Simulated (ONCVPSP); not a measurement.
Scattering properties, ONCV potential for rhenium

ONCVPSP 4.0.1 input, shortened (lines: element, Z, core and valence counts, functional; n l f; lmax; l rc ep ncon nbas qcut; lloc lpopt rc5 dvloc0; l nproj debl; icmod fcfact rcfact), PBEsol, scalar-relativistic:

```
  Re 75.00   10    5  -116133      upf
    1    0    2.00
    2    0    2.00
    2    1    6.00
    3    0    2.00
    3    1    6.00
    3    2   10.00
    4    0    2.00
    4    1    6.00
    4    2   10.00
    4    3   14.00
    5    0    2.00
    5    1    6.00
    5    2    5.00
    6    0    1.00
    6    1    1.00
    2
    0    1.65    0.00    4    8    5.90
    1    1.70    0.00    4    7    7.80
    2    1.95    0.00    4    8    9.70
    4    1    1.10    3.00
    0    2    1.70
    1    3    0.80
    2    2    2.90
    1    0.40    0.00
```

The phase is arctan(r·R′/R) of the radial function R(r), unwrapped; energies in Ha, scanned from -5 to 5 Ha. A pole is an energy at which the radial function vanishes at the test radius. The pseudo phase is shifted by a multiple of π to meet the all-electron one at the reference energy, and phase errors are pseudo minus all-electron; the curves can meet again beyond the range given. Levels narrower than the energy grid can be missing from the lists of poles.

Task: For each channel, where are the poles, and over which energies does the pseudopotential scatter like the atom?

Result:

| channel | radius (bohr) | reference energy (Ha) | poles, all-electron | poles, pseudo | unbroken range about the reference energy with phases within 0.05 rad | phase error 1 Ha above the reference energy (rad) |
| --- | --- | --- | --- | --- | --- | --- |
| s | 1.68 | -0.26 | -2.75 | -2.75 | the whole range | -0.002 |
| p | 1.73 | -0.08 | -1.08 | -1.08 | the whole range | +0.000 |
| d | 1.97 | -0.25 | 0.69 | 0.69 | the whole range | -0.000 |

Phases in the p channel:

```json
{"E (Ha)": "-4.96", "all-electron": "1.278", "pseudo": "1.278"}
{"E (Ha)": "-4.72", "all-electron": "1.262", "pseudo": "1.262"}
{"E (Ha)": "-4.48", "all-electron": "1.241", "pseudo": "1.241"}
{"E (Ha)": "-4.24", "all-electron": "1.216", "pseudo": "1.216"}
{"E (Ha)": "-4.00", "all-electron": "1.185", "pseudo": "1.185"}
{"E (Ha)": "-3.76", "all-electron": "1.145", "pseudo": "1.145"}
{"E (Ha)": "-3.52", "all-electron": "1.089", "pseudo": "1.089"}
{"E (Ha)": "-3.28", "all-electron": "1.008", "pseudo": "1.008"}
{"E (Ha)": "-3.04", "all-electron": "0.880", "pseudo": "0.880"}
{"E (Ha)": "-2.80", "all-electron": "0.653", "pseudo": "0.653"}
{"E (Ha)": "-2.56", "all-electron": "0.215", "pseudo": "0.215"}
{"E (Ha)": "-2.32", "all-electron": "-0.453", "pseudo": "-0.453"}
{"E (Ha)": "-2.08", "all-electron": "-0.972", "pseudo": "-0.972"}
{"E (Ha)": "-1.84", "all-electron": "-1.246", "pseudo": "-1.246"}
{"E (Ha)": "-1.60", "all-electron": "-1.398", "pseudo": "-1.398"}
{"E (Ha)": "-1.36", "all-electron": "-1.494", "pseudo": "-1.494"}
{"E (Ha)": "-1.12", "all-electron": "-1.562", "pseudo": "-1.562"}
{"E (Ha)": "-0.88", "all-electron": "-1.615", "pseudo": "-1.615"}
{"E (Ha)": "-0.64", "all-electron": "-1.659", "pseudo": "-1.659"}
{"E (Ha)": "-0.40", "all-electron": "-1.699", "pseudo": "-1.699"}
{"E (Ha)": "-0.16", "all-electron": "-1.737", "pseudo": "-1.737"}
{"E (Ha)": "0.08", "all-electron": "-1.776", "pseudo": "-1.776"}
{"E (Ha)": "0.32", "all-electron": "-1.817", "pseudo": "-1.817"}
{"E (Ha)": "0.56", "all-electron": "-1.863", "pseudo": "-1.863"}
{"E (Ha)": "0.80", "all-electron": "-1.917", "pseudo": "-1.917"}
{"E (Ha)": "1.04", "all-electron": "-1.983", "pseudo": "-1.983"}
{"E (Ha)": "1.28", "all-electron": "-2.069", "pseudo": "-2.069"}
{"E (Ha)": "1.52", "all-electron": "-2.186", "pseudo": "-2.186"}
{"E (Ha)": "1.76", "all-electron": "-2.353", "pseudo": "-2.353"}
{"E (Ha)": "2.00", "all-electron": "-2.599", "pseudo": "-2.599"}
{"E (Ha)": "2.24", "all-electron": "-2.944", "pseudo": "-2.943"}
{"E (Ha)": "2.48", "all-electron": "-3.346", "pseudo": "-3.346"}
{"E (Ha)": "2.72", "all-electron": "-3.701", "pseudo": "-3.701"}
{"E (Ha)": "2.96", "all-electron": "-3.956", "pseudo": "-3.956"}
{"E (Ha)": "3.20", "all-electron": "-4.129", "pseudo": "-4.129"}
{"E (Ha)": "3.44", "all-electron": "-4.248", "pseudo": "-4.248"}
{"E (Ha)": "3.68", "all-electron": "-4.333", "pseudo": "-4.333"}
{"E (Ha)": "3.92", "all-electron": "-4.397", "pseudo": "-4.397"}
{"E (Ha)": "4.16", "all-electron": "-4.446", "pseudo": "-4.446"}
{"E (Ha)": "4.40", "all-electron": "-4.485", "pseudo": "-4.485"}
{"E (Ha)": "4.64", "all-electron": "-4.518", "pseudo": "-4.518"}
{"E (Ha)": "4.88", "all-electron": "-4.545", "pseudo": "-4.545"}
```

The ONCVPSP run behind this needed 4.3 s on one thread (processor not recorded).
